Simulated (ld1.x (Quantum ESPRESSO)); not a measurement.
**Pseudopotential generation for W: TM, BLYP, fully relativistic.**

W, norm-conserving Troullier–Martins (Kleinman–Bylander form), made with ld1.x (Quantum ESPRESSO) 7.5 (BLYP, fully relativistic). Core [Kr] 4d10 4f14 5s2, reference 5p6 5d4 6s2 6p0. Waves: 5p (bound): rc 1.70 bohr; 5d (bound): rc 2.65 bohr; 6s (bound): rc 2.60 bohr. Local part: the s channel. Core correction: Bessel-smoothed model core inside 0.90 bohr.

Open shells are filled in proportion to 2j + 1 (rel_dist='average').

All-electron outer shells of the reference configuration (BLYP, scalar-relativistic, ld1.x):

```
shell  level (eV)  outermost node (bohr)  outermost maximum (bohr)
   5s      -78.92                   0.53                      0.96
   5p      -43.02                   0.57                      1.09
   4f      -32.97                      –                      0.43
   6s       -5.60                   1.28                      2.64
   5d       -4.34                   0.63                      1.50
   6p       -1.29                   1.54                      3.79
```

Question: Estimate the cutoffs (Ry, on a coarse ladder) from which the occupation-weighted sum of valence levels, in a spherical-Bessel basis at the reference potential, stays within 10 and 1 mRy of its value at 400 Ry.

Answer: 45 Ry and 80 Ry.

Question: What does a ghost test show?

Answer: No extra level below or beside the all-electron valence levels (p1/2, p3/2, d3/2, d5/2, s, f tested).

Question: Which valence shell sets the plane-wave cutoff?

Answer: 5p: its level needs 50 Ry to come within 1 mRy, against 30 Ry for 5d.

Question: Tests: 5p6 5d4 6s1 6p0; 5p6 5d4 6s0 6p0; 5p6 5d3 6s0 6p0; 5p6 5d5 6s1 6p0; 5p6 5d5 6s0 6p0; 5p6 5d2 6s0 6p0; 5p6 5d4 6s1.5 6p0. Which has the largest error in its energy relative to the reference configuration, and how large is it?

Answer: 5p6 5d2 6s0 6p0, with -145 meV (all-electron minus pseudo) on +87.05 eV.

Timing: the calculation behind this took 2.9 s of wall time on one thread (processor not recorded).
